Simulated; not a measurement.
Program: an electronic-structure code. Geometries: PBE0-D4/def2-TZVP. ΔE: electronic, gas phase. CBS: MP2 limit from def2 TZ/QZ plus the TZ coupled-cluster correction, frozen cores. DFT in def2-TZVPP. HSE06 is defined as in plane-wave codes. def2 core potentials past Kr. For In outer-core shells are correlated without core-valence functions, which leaves a few kJ/mol of doubt a bond. Each species was taken in one conformer, which may not be the lowest.

Consider the ligand exchange at the Si–C bond: `C=COC[SiH3]` + `[NH2][InH][OH]` → `[OH][InH][NH][SiH3]` + `C=COC`.

(1) Is it downhill or uphill in electronic energy at CCSD(T)/CBS, and by how much? (An estimate is asked.)

(2) What do these levels give: PBE-D4, PBE0-D4, r2SCAN0-D4, HSE06-D4, ωB97M-V, SCS-MP2/def2-TZVPP? (Estimate.)

Largest T1 diagnostic among the species: 0.016.

Answers

(1) The calculation gave: Downhill: ΔE = -78.9 kJ/mol.

(2) The program gave: PBE-D4 -67.5, PBE0-D4 -72.7, r2SCAN0-D4 -78.6, HSE06-D4 -72.8, ωB97M-V -75.7, SCS-MP2/def2-TZVPP -84.1 kJ/mol.

At CCSD(T), def2-SVP lies −3.1 kJ/mol from the extrapolated value and def2-TZVPP −1.1 kJ/mol. In def2-TZVPP, CCSD(T) changes the Hartree–Fock value by +10.1 kJ/mol (the triples alone add +1.0 kJ/mol) and MP2 changes it by +7.3 kJ/mol. Leaving LDA and LC-ωPBE aside and taking each functional with its dispersion term where it has one, the values, not all of them listed here, spread over 16.5 kJ/mol, from BHLYP-D4 to revPBE-D4.

Wall-clock times of runs on species here (7 to 13 atoms): revPBE-D4/def2-TZVPP single point (4 runs), 1.3 to 5.5 s each; BHLYP-D4/def2-TZVPP single point (4 runs), 2.2 to 4.1 s each; B97M-V/def2-TZVPP single point (4 runs), 4.6 to 12 s each; PBE0-D4/def2-TZVP vibrational analysis (4 runs), 55 s to 2.9 min each. They ran on 2 to 4 threads of various AMD EPYC, Arm Neoverse and Intel Xeon processors (where recorded). Some hosts were shared, and the program was a development build.
